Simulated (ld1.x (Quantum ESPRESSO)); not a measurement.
**Pseudopotential generation for tantalum: TM, LDA (PZ), fully relativistic.**

Input for ld1.x (Quantum ESPRESSO) 7.5:

```
&input
   title='Ta', zed=73., rel=2, dft='PZ', iswitch=3,
   config='[Xe] 4f14 5d3 6s0 6p0', rel_dist='average',
   nld=5, rlderiv=2.75, eminld=-9.0, emaxld=5.0, deld=0.04
 /
 &inputp
   pseudotype=2, tm=.true., lloc=0,
   nlcc=.true., new_core_ps=.true.,
   file_pseudopw='Ta.UPF', file_wfcaegen='ae.wfc', file_wfcncgen='nc.wfc', file_beta='beta', file_chi='chi'
 /
3
5P  2  1   6.00   0.00  1.85  1.85  0.0
5D  3  2   3.00   0.00  2.55  2.55  0.0
5S  1  0   2.00   0.00  1.60  1.60  0.0
 &test
   configts(1)='5s2 5p6 5d3 6s0 6p0'
 /
```

Command:

```bash
ld1.x < Ta.in > Ta.out
```

The program printed (shortened: banner, matrices, multipoles, cross overlaps and the repeated all-electron block are left out):

```
Program LD1 v.7.5
     --------------------------- All-electron run ----------------------------

     Ta
     dirac relativistic calculation

     atomic number is 73.00
     dft =PZ   lsd =0 sic =0 latt =0  beta=0.20 tr2=1.0E-14
     Exchange-correlation= PZ
                           (   1   1   0   0   0   0   0)
     mesh =1273 r(mesh) = 100.43799 a.u. xmin = -7.00 dx = 0.01250
     1 Ry =  13.60569312 eV, c = 137.03599908

     n l j   nl                  e(Ry)          e(Ha)          e(eV)
     Spin orbit split results
     1 0 0.5 1S 1( 2.00)     -4941.9108     -2470.9554    -67238.1218
     2 0 0.5 2S 1( 2.00)      -849.5540      -424.7770    -11558.7712
     2 1 0.5 2P 1( 2.00)      -812.1760      -406.0880    -11050.2168
     2 1 1.5 2P 1( 4.00)      -718.9120      -359.4560     -9781.2966
     3 0 0.5 3S 1( 2.00)      -195.4577       -97.7288     -2659.3370
     3 1 0.5 3P 1( 2.00)      -178.8213       -89.4107     -2432.9881
     3 1 1.5 3P 1( 4.00)      -158.7489       -79.3744     -2159.8885
     4 0 0.5 4S 1( 2.00)       -40.7187       -20.3593      -554.0060
     4 1 0.5 4P 1( 2.00)       -33.8642       -16.9321      -460.7461
     4 1 1.5 4P 1( 4.00)       -29.2251       -14.6126      -397.6281
     3 2 1.5 3D 1( 4.00)      -130.5813       -65.2906     -1776.6486
     3 2 2.5 3D 1( 6.00)      -126.2058       -63.1029     -1717.1177
     5 0 0.5 5S 1( 2.00)        -6.5190        -3.2595       -88.6955
     5 1 0.5 5P 1( 2.00)        -4.5262        -2.2631       -61.5819
     5 1 1.5 5P 1( 4.00)        -3.8753        -1.9377       -52.7265
     4 2 1.5 4D 1( 4.00)       -17.9457        -8.9729      -244.1642
     4 2 2.5 4D 1( 6.00)       -17.0935        -8.5467      -232.5689
     4 3 2.5 4F 1( 6.00)        -3.0622        -1.5311       -41.6635
     4 3 3.5 4F 1( 8.00)        -2.9162        -1.4581       -39.6768
     5 2 1.5 5D 1( 1.20)        -1.4002        -0.7001       -19.0500
     5 2 2.5 5D 1( 1.80)        -1.3483        -0.6742       -18.3451
     6 0 0.5 6S 1( 0.00)        -1.3792        -0.6896       -18.7656
     6 1 0.5 6P 1( 0.00)        -0.9885        -0.4942       -13.4486
     6 1 1.5 6P 1( 0.00)        -0.9117        -0.4559       -12.4045
     Averaged results
     1 0     1S 1( 2.00)     -4941.9108     -2470.9554    -67238.1218
     2 0     2S 1( 2.00)      -849.5540      -424.7770    -11558.7712
     2 1     2P 1( 6.00)      -750.0000      -375.0000    -10204.2700
     3 0     3S 1( 2.00)      -195.4577       -97.7288     -2659.3370
     3 1     3P 1( 6.00)      -165.4397       -82.7198     -2250.9217
     4 0     4S 1( 2.00)       -40.7187       -20.3593      -554.0060
     4 1     4P 1( 6.00)       -30.7715       -15.3857      -418.6674
     3 2     3D 1(10.00)      -127.9560       -63.9780     -1740.9300
     5 0     5S 1( 2.00)        -6.5190        -3.2595       -88.6955
     5 1     5P 1( 6.00)        -4.0923        -2.0461       -55.6783
     4 2     4D 1(10.00)       -17.4344        -8.7172      -237.2070
     4 3     4F 1(14.00)        -2.9788        -1.4894       -40.5283
     5 2     5D 1( 3.00)        -1.3691        -0.6845       -18.6271
     6 0     6S 1( 0.00)        -1.3792        -0.6896       -18.7656
     6 1     6P 1( 0.00)        -0.9373        -0.4686       -12.7525

     final scf error:  8.1E-15 reached in  30 iterations

     Etot =  -31231.543514 Ry,  -15615.771757 Ha, -424926.796809 eV

     Ekin =   35058.498016 Ry,   17529.249008 Ha,  476995.165364 eV
     Encl =  -77837.926543 Ry,  -38918.963271 Ha,-1059038.941869 eV
     Eh   =   12163.127821 Ry,    6081.563910 Ha,  165487.784542 eV
     Exc  =    -615.242808 Ry,    -307.621404 Ha,   -8370.804846 eV

     normalization and overlap integrals

     s(1S/1S) =  1.000000  <r> =   0.0187  <r2> =    0.0005  r(max) =   0.0116
     s(2S/2S) =  1.000000  <r> =   0.0784  <r2> =    0.0073  r(max) =   0.0670
     s(2P/2P) =  1.000000  <r> =   0.0649  <r2> =    0.0052  r(max) =   0.0503
     s(2P/2P) =  1.000000  <r> =   0.0727  <r2> =    0.0064  r(max) =   0.0570
     s(3S/3S) =  1.000000  <r> =   0.2045  <r2> =    0.0479  r(max) =   0.1891
     s(3P/3P) =  1.000000  <r> =   0.1944  <r2> =    0.0440  r(max) =   0.1776
     s(3P/3P) =  1.000000  <r> =   0.2090  <r2> =    0.0507  r(max) =   0.1915
     s(4S/4S) =  1.000000  <r> =   0.4589  <r2> =    0.2381  r(max) =   0.4315
     s(4P/4P) =  1.000000  <r> =   0.4645  <r2> =    0.2460  r(max) =   0.4315
     s(4P/4P) =  1.000000  <r> =   0.4979  <r2> =    0.2823  r(max) =   0.4593
     s(3D/3D) =  1.000000  <r> =   0.1830  <r2> =    0.0393  r(max) =   0.1491
     s(3D/3D) =  1.000000  <r> =   0.1875  <r2> =    0.0412  r(max) =   0.1529
     s(5S/5S) =  1.000000  <r> =   1.1003  <r2> =    1.3622  r(max) =   0.9847
     s(5P/5P) =  1.000000  <r> =   1.2181  <r2> =    1.6838  r(max) =   1.0613
     s(5P/5P) =  1.000000  <r> =   1.3244  <r2> =    1.9915  r(max) =   1.1440
     s(4D/4D) =  1.000000  <r> =   0.5167  <r2> =    0.3099  r(max) =   0.4536
     s(4D/4D) =  1.000000  <r> =   0.5282  <r2> =    0.3237  r(max) =   0.4651
     s(4F/4F) =  1.000000  <r> =   0.6335  <r2> =    0.5104  r(max) =   0.4369
     s(4F/4F) =  1.000000  <r> =   0.6444  <r2> =    0.5294  r(max) =   0.4424
     s(5D/5D) =  1.000000  <r> =   1.9515  <r2> =    4.4755  r(max) =   1.5251
     s(5D/5D) =  1.000000  <r> =   2.0107  <r2> =    4.7489  r(max) =   1.5833
     s(6S/6S) =  1.000000  <r> =   2.8639  <r2> =    9.1762  r(max) =   2.5460
     s(6P/6P) =  1.000000  <r> =   3.4021  <r2> =   12.9827  r(max) =   3.0330
     s(6P/6P) =  1.000000  <r> =   3.6326  <r2> =   14.7869  r(max) =   3.2692

     ------------------------ End of All-electron run ------------------------

     --------------------- Generating NC pseudopotential ---------------------

      Generating local pot.: lloc=0, matching radius rcloc =   1.6000

      Computing core charge for nlcc:

       r > 0.88 : true rho core
      Core charge pseudized with two Bessel functions
      Integrated core pseudo-charge :  27.82

     Fully relativistic calculation: |psi|^2

     Wfc 5P LC norm =  0.99967420 SC norm =  0.00032577 missing  0.00000003

     Wfc 5P LC norm =  0.99972229 SC norm =  0.00027757 missing  0.00000014

     Wfc 5D LC norm =  0.99987414 SC norm =  0.00012579 missing  0.00000008

     Wfc 5D LC norm =  0.99988178 SC norm =  0.00011532 missing  0.00000290

      Wfc   5P  rcut= 1.840  Using Troullier-Martins method

      Wfc   5P  rcut= 1.840  Using Troullier-Martins method

      Wfc   5D  rcut= 2.546  Using Troullier-Martins method

      Wfc   5D  rcut= 2.546  Using Troullier-Martins method

     ------------------- End of pseudopotential generation -------------------

     Computing logarithmic derivative in   2.76160
     Computing logarithmic derivative in   2.76160
     Computing the partial wave expansion
       no projector for channel:   0
     R is outside the sphere for l=    1 j= 0.50
     R is outside the sphere for l=    1 j= 1.50
     R is outside the sphere for l=    2 j= 1.50
     R is outside the sphere for l=    2 j= 2.50

     ---------------------- Testing the pseudopotential ----------------------

     Ta
     dirac relativistic calculation

     atomic number is 73.00   valence charge is 13.00
     dft =PZ   lsd =0 sic =0 latt =0  beta=0.20 tr2=1.0E-14
     mesh =1273 r(mesh) = 100.43799 xmin = -7.00 dx = 0.01250

     n l  j  nl             e AE (Ry)       e PS (Ry)    De AE-PS (Ry)
     1 0 0.5 5S   1( 2.00)       -6.51900       -6.51901        0.00000
     2 1 0.5 5P   1( 2.00)       -4.52619       -4.52619       -0.00000
     2 1 1.5 5P   1( 4.00)       -3.87533       -3.87534        0.00001
     3 2 1.5 5D   1( 1.20)       -1.40015       -1.40015       -0.00000
     3 2 2.5 5D   1( 1.80)       -1.34834       -1.34835        0.00000
     2 0 0.5 6S   1( 0.00)       -1.37925       -1.46870        0.08945  !
     3 1 0.5 6P   1( 0.00)       -0.98845       -1.03861        0.05016  !
     3 1 1.5 6P   1( 0.00)       -0.91171       -0.92085        0.00913  !

     eps = 3.3E-15  iter = 23

     Etot =  -31231.543514 Ry,  -15615.771757 Ha, -424926.796809 eV
     Etotps =  -212.694665 Ry,    -106.347333 Ha,   -2893.858346 eV

     Ekin =      33.789908 Ry,      16.894954 Ha,     459.735115 eV
     Encl =    -209.902347 Ry,    -104.951173 Ha,   -2855.866916 eV
     Ehrt =      76.660431 Ry,      38.330215 Ha,    1043.018294 eV
     Ecxc =    -114.955502 Ry,     -57.477751 Ha,   -1564.049282 eV
     (Ecc =     -96.492772 Ry,     -48.246386 Ha,   -1312.851039 eV)
     Epseu=       1.712845 Ry,       0.856423 Ha,      23.304444 eV

     ---------------------- End of pseudopotential test ----------------------
```

Generation and configuration tests took about 3.5 s on one core of a shared server CPU.

Transferability test of the new file with ld1.x, input:

```
&input
   title='Ta', zed=73., rel=2, dft='PZ', iswitch=2,
   config='[Xe] 4f14 5d3 6s0 6p0', rel_dist='average'
 /
 &test
   file_pseudo='Ta.UPF', nconf=8,
   configts(1)='5s2 5p6 5d3 6s0 6p0',
   configts(2)='5s2 5p6 5d3 6s2 6p0',
   configts(3)='5s2 5p6 5d3 6s1 6p0',
   configts(4)='5s2 5p6 5d2 6s0 6p0',
   configts(5)='5s1 5p6 5d3 6s2 6p0',
   configts(6)='5s2 5p6 5d4 6s0 6p0',
   configts(7)='5s2 5p6 5d3 6s0 6p2',
   configts(8)='5s2 5p6 5d2 6s2 6p0'
 /
```

```bash
ld1.x < Ta.test.in > Ta.test.out
```

Pseudopotential blocks of its output, shortened (energy terms left out):

```
     ---------------------- Testing the pseudopotential ----------------------

     n l  j  nl             e AE (Ry)       e PS (Ry)    De AE-PS (Ry)
     1 0 0.5 5S   1( 2.00)       -6.51900       -6.51901        0.00000
     2 1 0.5 5P   1( 2.00)       -4.52619       -4.52619       -0.00000
     2 1 1.5 5P   1( 4.00)       -3.87533       -3.87534        0.00001
     3 2 1.5 5D   1( 1.20)       -1.40015       -1.40015       -0.00000
     3 2 2.5 5D   1( 1.80)       -1.34834       -1.34835        0.00000
     2 0 0.5 6S   1( 0.00)       -1.37925       -1.46870        0.08945  !
     3 1 0.5 6P   1( 0.00)       -0.98845       -1.03861        0.05016  !
     3 1 1.5 6P   1( 0.00)       -0.91171       -0.92085        0.00913  !

     eps = 3.3E-15  iter = 23

     Etot =  -31231.543514 Ry,  -15615.771757 Ha, -424926.796811 eV
     Etotps =  -212.694665 Ry,    -106.347333 Ha,   -2893.858345 eV

     ---------------------- End of pseudopotential test ----------------------

          ---------------------- Testing the pseudopotential ----------------------

     n l  j  nl             e AE (Ry)       e PS (Ry)    De AE-PS (Ry)
     1 0 0.5 5S   1( 2.00)       -5.36684       -5.29645       -0.07039  !
     2 1 0.5 5P   1( 2.00)       -3.37458       -3.31187       -0.06271  !
     2 1 1.5 5P   1( 4.00)       -2.72501       -2.66760       -0.05741  !
     3 2 1.5 5D   1( 1.20)       -0.30505       -0.26919       -0.03586  !
     3 2 2.5 5D   1( 1.80)       -0.26164       -0.22750       -0.03414  !
     2 0 0.5 6S   1( 2.00)       -0.41323       -0.44737        0.03414  !
     3 1 0.5 6P   1( 0.00)       -0.13421       -0.13816        0.00395
     3 1 1.5 6P   1( 0.00)       -0.10014       -0.09116       -0.00897  !

     eps = 2.1E-16  iter = 17

     Etot =  -31233.308355 Ry,  -15616.654178 Ha, -424950.808698 eV
     Etotps =  -214.574196 Ry,    -107.287098 Ha,   -2919.430656 eV
     dEtot_ae =      -1.764841 Ry
     dEtot_ps =      -1.879530 Ry,   Delta E=       0.114689 Ry

     ---------------------- End of pseudopotential test ----------------------

          ---------------------- Testing the pseudopotential ----------------------

     n l  j  nl             e AE (Ry)       e PS (Ry)    De AE-PS (Ry)
     1 0 0.5 5S   1( 2.00)       -5.90237       -5.85844       -0.04393  !
     2 1 0.5 5P   1( 2.00)       -3.91047       -3.87130       -0.03917  !
     2 1 1.5 5P   1( 4.00)       -3.26095       -3.22512       -0.03583  !
     3 2 1.5 5D   1( 1.20)       -0.81946       -0.79628       -0.02318  !
     3 2 2.5 5D   1( 1.80)       -0.77214       -0.74984       -0.02231  !
     2 0 0.5 6S   1( 1.00)       -0.87541       -0.93066        0.05525  !
     3 1 0.5 6P   1( 0.00)       -0.53927       -0.55950        0.02022  !
     3 1 1.5 6P   1( 0.00)       -0.48374       -0.47869       -0.00505  !

     eps = 5.1E-15  iter = 16

     Etot =  -31232.668630 Ry,  -15616.334315 Ha, -424942.104790 eV
     Etotps =  -213.890690 Ry,    -106.945345 Ha,   -2910.131088 eV
     dEtot_ae =      -1.125116 Ry
     dEtot_ps =      -1.196024 Ry,   Delta E=       0.070909 Ry

     ---------------------- End of pseudopotential test ----------------------

          ---------------------- Testing the pseudopotential ----------------------

     n l  j  nl             e AE (Ry)       e PS (Ry)    De AE-PS (Ry)
     1 0 0.5 5S   1( 2.00)       -7.43481       -7.43975        0.00494
     2 1 0.5 5P   1( 2.00)       -5.42992       -5.43477        0.00485
     2 1 1.5 5P   1( 4.00)       -4.76687       -4.77141        0.00454
     3 2 1.5 5D   1( 0.80)       -2.19976       -2.20187        0.00210
     3 2 2.5 5D   1( 1.20)       -2.13894       -2.14107        0.00213
     2 0 0.5 6S   1( 0.00)       -2.01661       -2.14039        0.12378  !
     3 1 0.5 6P   1( 0.00)       -1.55647       -1.64132        0.08485  !
     3 1 1.5 6P   1( 0.00)       -1.45229       -1.46889        0.01660  !

     eps = 9.5E-15  iter = 14

     Etot =  -31229.785561 Ry,  -15614.892781 Ha, -424902.878645 eV
     Etotps =  -210.935773 Ry,    -105.467886 Ha,   -2869.927391 eV
     dEtot_ae =       1.757953 Ry
     dEtot_ps =       1.758893 Ry,   Delta E=      -0.000940 Ry

     ---------------------- End of pseudopotential test ----------------------

          ---------------------- Testing the pseudopotential ----------------------

     n l  j  nl             e AE (Ry)       e PS (Ry)    De AE-PS (Ry)
     1 0 0.5 5S   1( 1.00)       -6.32540       -6.26070       -0.06470  !
     2 1 0.5 5P   1( 2.00)       -4.30033       -4.23596       -0.06437  !
     2 1 1.5 5P   1( 4.00)       -3.62065       -3.55620       -0.06445  !
     3 2 1.5 5D   1( 1.20)       -1.04316       -0.98492       -0.05824  !
     3 2 2.5 5D   1( 1.80)       -0.98462       -0.92822       -0.05641  !
     2 0 0.5 6S   1( 2.00)       -0.96926       -1.03232        0.06307  !
     3 1 0.5 6P   1( 0.00)       -0.59900       -0.62408        0.02508  !
     3 1 1.5 6P   1( 0.00)       -0.53397       -0.51922       -0.01476  !

     eps = 2.2E-15  iter = 26

     Etot =  -31227.477810 Ry,  -15613.738905 Ha, -424871.480093 eV
     Etotps =  -208.811786 Ry,    -104.405893 Ha,   -2841.029087 eV
     dEtot_ae =       4.065704 Ry
     dEtot_ps =       3.882879 Ry,   Delta E=       0.182825 Ry

     ---------------------- End of pseudopotential test ----------------------

          ---------------------- Testing the pseudopotential ----------------------

     n l  j  nl             e AE (Ry)       e PS (Ry)    De AE-PS (Ry)
     1 0 0.5 5S   1( 2.00)       -5.73997       -5.73785       -0.00212
     2 1 0.5 5P   1( 2.00)       -3.75421       -3.75213       -0.00208
     2 1 1.5 5P   1( 4.00)       -3.11081       -3.10889       -0.00192
     3 2 1.5 5D   1( 1.60)       -0.71404       -0.71342       -0.00062
     3 2 2.5 5D   1( 2.40)       -0.67082       -0.67023       -0.00059
     2 0 0.5 6S   1( 0.00)       -0.81683       -0.88163        0.06480  !
     3 1 0.5 6P   1( 0.00)       -0.49788       -0.52564        0.02776  !
     3 1 1.5 6P   1( 0.00)       -0.44749       -0.45225        0.00476

     eps = 6.0E-15  iter = 24

     Etot =  -31232.561261 Ry,  -15616.280630 Ha, -424940.643961 eV
     Etotps =  -213.711986 Ry,    -106.855993 Ha,   -2907.699702 eV
     dEtot_ae =      -1.017747 Ry
     dEtot_ps =      -1.017321 Ry,   Delta E=      -0.000426 Ry

     ---------------------- End of pseudopotential test ----------------------

          ---------------------- Testing the pseudopotential ----------------------

     n l  j  nl             e AE (Ry)       e PS (Ry)    De AE-PS (Ry)
     1 0 0.5 5S   1( 2.00)       -5.57939       -5.55270       -0.02668  !
     2 1 0.5 5P   1( 2.00)       -3.58658       -3.56211       -0.02446  !
     2 1 1.5 5P   1( 4.00)       -2.93603       -2.91323       -0.02280  !
     3 2 1.5 5D   1( 1.20)       -0.48779       -0.47165       -0.01614  !
     3 2 2.5 5D   1( 1.80)       -0.44046       -0.42485       -0.01561  !
     2 0 0.5 6S   1( 0.00)       -0.54641       -0.60372        0.05730  !
     3 1 0.5 6P   1( 0.67)       -0.23656       -0.25494        0.01838  !
     3 1 1.5 6P   1( 1.33)       -0.19316       -0.19040       -0.00276

     eps = 6.3E-15  iter = 20

     Etot =  -31232.668449 Ry,  -15616.334225 Ha, -424942.102332 eV
     Etotps =  -213.842791 Ry,    -106.921396 Ha,   -2909.479393 eV
     dEtot_ae =      -1.124935 Ry
     dEtot_ps =      -1.148126 Ry,   Delta E=       0.023191 Ry

     ---------------------- End of pseudopotential test ----------------------

          ---------------------- Testing the pseudopotential ----------------------

     n l  j  nl             e AE (Ry)       e PS (Ry)    De AE-PS (Ry)
     1 0 0.5 5S   1( 2.00)       -6.08674       -5.99395       -0.09278  !
     2 1 0.5 5P   1( 2.00)       -4.08737       -4.00490       -0.08247  !
     2 1 1.5 5P   1( 4.00)       -3.43053       -3.35521       -0.07532  !
     3 2 1.5 5D   1( 0.80)       -0.94000       -0.89023       -0.04976  !
     3 2 2.5 5D   1( 1.20)       -0.88819       -0.84029       -0.04790  !
     2 0 0.5 6S   1( 2.00)       -0.93885       -0.98452        0.04567  !
     3 1 0.5 6P   1( 0.00)       -0.58317       -0.59675        0.01358  !
     3 1 1.5 6P   1( 0.00)       -0.52171       -0.50738       -0.01432  !

     eps = 5.9E-15  iter = 19

     Etot =  -31232.726615 Ry,  -15616.363308 Ha, -424942.893725 eV
     Etotps =  -214.034450 Ry,    -107.017225 Ha,   -2912.087047 eV
     dEtot_ae =      -1.183101 Ry
     dEtot_ps =      -1.339785 Ry,   Delta E=       0.156684 Ry

     ---------------------- End of pseudopotential test ----------------------
```
